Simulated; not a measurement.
`O[SiH2][SiH2][ZnH]` + `CCl` → `Cl[CH2][ZnH]` + `O[SiH2][SiH3]` at 298.15 K and 1 bar (formal exchange of groups at a Zn–Si bond).

Isolated molecules relaxed with PBE0-D4/def2-TZVP; ΔE leaves out vibrations. CBS: MP2 limit from def2 TZ/QZ plus the TZ coupled-cluster correction, frozen cores. This one scheme is used for every species. Scalar relativity is left out up to krypton. Each species was taken in one conformer, which may not be the lowest.

```
             species  CCSD(T)/CBS energy (Eh)  H − E (kJ/mol)  S (J/(mol·K))
`O[SiH2][SiH2][ZnH]`              -2435.34375           166.6          384.2
               `CCl`               -499.63220           109.7          234.1
      `Cl[CH2][ZnH]`              -2277.98947           102.8          300.3
     `O[SiH2][SiH3]`               -656.96789           164.6          321.1
```

H − E and S are ideal-gas, rigid-rotor, harmonic terms from PBE0-D4/def2-TZVP, for one conformer and one mirror image of each species. 1 Eh = 2625.50 kJ/mol, R = 8.31446 J/(mol·K).

Task: By hand: ΔE, ΔH, ΔS and ΔG.

Result: ΔE = (-2277.98947) + (-656.96789) − (-2435.34375) − (-499.63220) = 0.01859 Eh = 48.8 kJ/mol. Δ(H − E) = 102.8 + 164.6 − 166.6 − 109.7 = -8.9, so ΔH = 39.9 kJ/mol. ΔS = 300.3 + 321.1 − 384.2 − 234.1 = 3.1 J/(mol·K). ΔG = 39.9 − 298.15 × (3.1)/1000 = 39.0 kJ/mol.

Task: By hand: the equilibrium constant, and the temperature at which ΔG would vanish if ΔH and ΔS stayed fixed.

Result: log₁₀ K = −ΔG/(RT ln 10) = -6.8. ΔG = 0 at ΔH/ΔS = 12871 K, far beyond where these terms or the molecules hold.

The number of gas molecules stays the same, so ΔS is small and ΔH decides. A doubt of 5 kJ/mol in ΔE shifts log₁₀ K by 0.9 here. Other conformers and mirror images would add mixing entropy, several J/(mol·K) or more a flexible species. Modes under 60 cm⁻¹, often nearly free rotors, make the harmonic entropy too high. These are equilibria of isolated gas molecules and say nothing of rates. Largest T1 diagnostic: 0.014 (customary marks: 0.02 for closed shells, 0.045 for open ones).

Wall-clock times of runs on species here (5 to 10 atoms): PBE0-D4/def2-TZVP relaxation (4 runs), 6.5 to 51 s each; PBE0-D4/def2-TZVP vibrational analysis (4 runs), 16 s to 3 min each. They ran on 2 to 4 threads of various AMD EPYC and Arm Neoverse processors (where recorded). Some hosts were shared with other jobs. The program was a development build.
